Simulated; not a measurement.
CrC₆O₆⁻, that is Cr(CO)6 with one electron more. Total charge -1; doublet. Geometry PBE-D4/def2-SVP, that of the neutral singlet; atoms count from 1.

Cartesian coordinates in Å:
```
Cr 0.001 0.002 0.001
C -0.914 1.237 1.107
O -1.475 1.990 1.784
C 0.913 -1.235 -1.106
O 1.468 -1.990 -1.784
C -0.251 1.144 -1.488
O -0.404 1.840 -2.400
C 0.252 -1.144 1.488
O 0.405 -1.846 2.395
C -1.638 -0.863 -0.387
O -2.639 -1.394 -0.625
C 1.640 0.866 0.389
O 2.643 1.393 0.626
```

The highest occupied level of the charge -1 doublet lies above zero (up to 1.59 eV). Energy differences put its binding near zero (0.04 eV; vertical, against the charge 0 singlet, at PBE0-D4/def2-TZVP), which leaves it undecided.

Question: Estimate the Mulliken populations from the PBE0/def2-TZVP orbitals of the program.

Answer: 
```csv
atom,charge (e),spin (α − β),d electrons
Cr1,-0.29,-0.26,5.17
C2,0.07,0.16,–
O3,-0.19,0.05,–
C4,0.07,0.16,–
O5,-0.19,0.05,–
C6,0.07,0.16,–
O7,-0.19,0.05,–
C8,0.07,0.16,–
O9,-0.19,0.05,–
C10,0.07,0.17,–
O11,-0.19,0.05,–
C12,0.07,0.17,–
O13,-0.19,0.05,–
```
Mulliken values depend strongly on the basis.

Question: Where does the spin sit?

Answer: Summed by element: Cr -0.26, C 0.98, O 0.29, of 1 unpaired in all. Largest on single atoms: Cr1 -0.26, C12 0.17, C10 0.17.

Question: And the Mayer bond orders between heavy atoms (over 0.3)?

Answer: Cr1–C2 1.01 (1.89 Å); Cr1–C4 1.01 (1.89 Å); Cr1–C6 1.01 (1.89 Å); Cr1–C8 1.01 (1.89 Å); Cr1–C10 1.02 (1.89 Å); Cr1–C12 1.02 (1.89 Å); C2–O3 2.12 (1.16 Å); C4–O5 2.12 (1.16 Å); C6–O7 2.12 (1.16 Å); C8–O9 2.12 (1.16 Å); C10–O11 2.12 (1.16 Å); C12–O13 2.12 (1.16 Å).
